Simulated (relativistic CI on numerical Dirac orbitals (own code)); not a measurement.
## Line list: Forbidden lines, Cm70+

Method of calculation: Dirac-Coulomb-Breit CI, KLI orbitals optimised for each configuration, QED by a radiative potential, unscaled Slater integrals (own radial code, finite nucleus).

CI space (outside the closed core [Ne]): 3s²3p⁶3d⁸, 3s²3p⁵3d⁹, 3s²3p⁴3d¹⁰, 3s3p⁶3d⁹, 3p⁶3d¹⁰, 3s3p⁵3d¹⁰, 3s²3p⁶3d⁷4s, 3s²3p⁶3d⁷4p, 3s²3p⁴3d⁹4s, 3s²3p⁶3d⁷4d, 3s²3p⁵3d⁸4s, 3s²3p⁴3d⁹4p, 3s²3p⁶3d⁷4f, 3s²3p⁴3d⁹4d, 3s²3p⁵3d⁸4p, 3s²3p⁶3d⁶4s², 3s3p⁵3d⁹4s, 3s²3p⁵3d⁸4d, 3s²3p⁶3d⁶4s4p, 3s3p⁵3d⁹4p, 3s²3p⁵3d⁸4f, 3s3p⁶3d⁸4s, 3s²3p⁶3d⁷5s, 3s²3p⁶3d⁶4s4d, 3s3p⁵3d⁹4d, 3s²3p⁶3d⁶4p², 3s²3p⁵3d⁷4s², 3s²3p⁶3d⁷5p, 3p⁶3d⁹4s, 3s²3p⁶3d⁶4p4d, 3s3p⁶3d⁸4p, 3s²3p⁶3d⁷5d, 3s²3p⁵3d⁷4s4p, 3s²3p⁶3d⁷5f, 3p⁶3d⁹4p, 3s²3p⁶3d⁷5g. Levels of other configurations are missing.

```
λ vac (Å)              Lower                 Upper  Type   A (s⁻¹)        gf  Branching (%)
   3.7103  3s²3p⁶3d⁸ ¹D2 [2]  3s²3p⁶3d⁷4s ¹F3 [58]    E2  3.92e+10  5.67e-04           44.5
   3.7123  3s²3p⁶3d⁸ ³F4 [1]  3s²3p⁶3d⁷4s ³P2 [55]    E2  3.99e+10  4.12e-04           30.3
   3.7127  3s²3p⁶3d⁸ ¹S0 [3]  3s²3p⁶3d⁷4s ³D2 [61]    E2  3.44e+10  3.55e-04           25.2
   3.7164  3s²3p⁶3d⁸ ³F4 [1]  3s²3p⁶3d⁷4s ³H6 [51]    E2  4.12e+10  1.11e-03           84.5
   3.7167  3s²3p⁶3d⁸ ¹D2 [2]  3s²3p⁶3d⁷4s ³F4 [56]    E2  3.03e+10  5.65e-04           46.4
   3.7180  3s²3p⁶3d⁸ ³F4 [1]  3s²3p⁶3d⁷4s ⁵P3 [50]    E2  1.57e+10  2.27e-04           45.4
   3.7247  3s²3p⁶3d⁸ ³F3 [4]  3s²3p⁶3d⁷4s ⁵F3 [80]    E2  3.42e+10  4.98e-04           57.2
   3.7252  3s²3p⁶3d⁸ ³F4 [1]  3s²3p⁶3d⁷4s ³F4 [47]    E2  1.69e+10  3.17e-04           16.3
   3.7292  3s²3p⁶3d⁸ ³F4 [1]  3s²3p⁶3d⁷4s ⁵F5 [46]    E2  3.07e+10  7.03e-04           77.7
   3.7380  3s²3p⁶3d⁸ ³F4 [1]  3s²3p⁶3d⁷4s ⁵F4 [44]    E2  1.47e+10  2.76e-04           41.2
   3.9583  3s²3p⁶3d⁸ ¹G4 [6]  3s²3p⁶3d⁷4s ³D2 [61]    E2  3.72e+10  4.37e-04           27.3
   3.9764  3s²3p⁶3d⁸ ³F4 [1]  3s²3p⁶3d⁷4s ¹D2 [37]    E2  2.62e+10  3.10e-04           18.4
   3.9803  3s²3p⁶3d⁸ ³F4 [1]  3s²3p⁶3d⁷4s ³D3 [36]    E2  3.80e+10  6.32e-04           45.6
   3.9888  3s²3p⁶3d⁸ ³F3 [4]  3s²3p⁶3d⁷4s ¹H5 [53]    E2  1.73e+10  4.54e-04           17.9
   3.9925  3s²3p⁶3d⁸ ³P2 [5]  3s²3p⁶3d⁷4s ³F3 [57]    E2  3.23e+10  5.41e-04           42.5
   3.9933  3s²3p⁶3d⁸ ¹D2 [2]  3s²3p⁶3d⁷4s ¹D2 [37]    E2  3.72e+10  4.45e-04           26.2
   3.9939  3s²3p⁶3d⁸ ¹G4 [6]  3s²3p⁶3d⁷4s ¹F3 [58]    E2  3.84e+10  6.43e-04           43.7
   3.9944  3s²3p⁶3d⁸ ³F4 [1]  3s²3p⁶3d⁷4s ³P2 [33]    E2  3.04e+10  3.63e-04           45.2
   3.9969  3s²3p⁶3d⁸ ³F3 [4]  3s²3p⁶3d⁷4s ⁵P2 [48]    E2  3.07e+10  3.67e-04           42.6
   4.0012  3s²3p⁶3d⁸ ¹G4 [6]  3s²3p⁶3d⁷4s ³F4 [56]    E2  2.31e+10  4.99e-04           35.4
   4.0030  3s²3p⁶3d⁸ ³F3 [4]  3s²3p⁶3d⁷4s ³F4 [47]    E2  4.29e+10  9.27e-04           41.3
   4.0058  3s²3p⁶3d⁸ ³P2 [5]  3s²3p⁶3d⁷4s ³P2 [55]    E2  5.19e+10  6.24e-04           39.4
   4.0088  3s²3p⁶3d⁸ ¹D2 [2]  3s²3p⁶3d⁷4s ¹P1 [34]    E2  8.74e+10  6.32e-04           83.2
   4.0134  3s²3p⁶3d⁸ ³F3 [4]  3s²3p⁶3d⁷4s ³F3 [45]    E2  5.28e+10  8.93e-04           56.1
   4.0140  3s²3p⁶3d⁸ ¹G4 [6]  3s²3p⁶3d⁷4s ¹H5 [53]    E2  7.16e+10  1.90e-03           74.0
   4.0142  3s²3p⁶3d⁸ ³F4 [1]  3s²3p⁶3d⁷4s ³F4 [32]    E2  8.38e+10  1.82e-03           68.2
   4.0209  3s²3p⁶3d⁸ ³P2 [5]  3s²3p⁶3d⁷4s ³F4 [47]    E2  2.41e+10  5.26e-04           23.3
   4.0209  3s²3p⁶3d⁸ ³F4 [1]  3s²3p⁶3d⁷4s ⁵F5 [31]    E2  2.35e+10  6.27e-04           91.8
   4.0314  3s²3p⁶3d⁸ ¹D2 [2]  3s²3p⁶3d⁷4s ³F4 [32]    E2  3.02e+10  6.62e-04           24.6
   4.0323  3s²3p⁶3d⁸ ¹S0 [3]  3s²3p⁶3d⁷4s ¹D2 [37]    E2  3.38e+10  4.12e-04           23.8
```

Terms are leading LS components. Brackets give the number of a level in order of energy, since labels repeat. The list gives strong lines, with weight on those to low levels, among the lowest 400 of 7795 levels, so that lines to higher ones, which can be the strongest, are missing. Levels whose partners in the same complex of configurations lie outside the list can be far off, and so can their lines. Rates are taken at the computed energies, electric ones in the length gauge.

At this charge energies of transitions that change n are usually good to better than 1 %, and those within a shell (Δn = 0) to a few per cent.

LS names give the leading component of a level, which can be under half, so a name can repeat, a term be missing and a line seem to break the LS rules.

The calculation behind this took 8.8 s of wall time on one thread (processor not recorded).
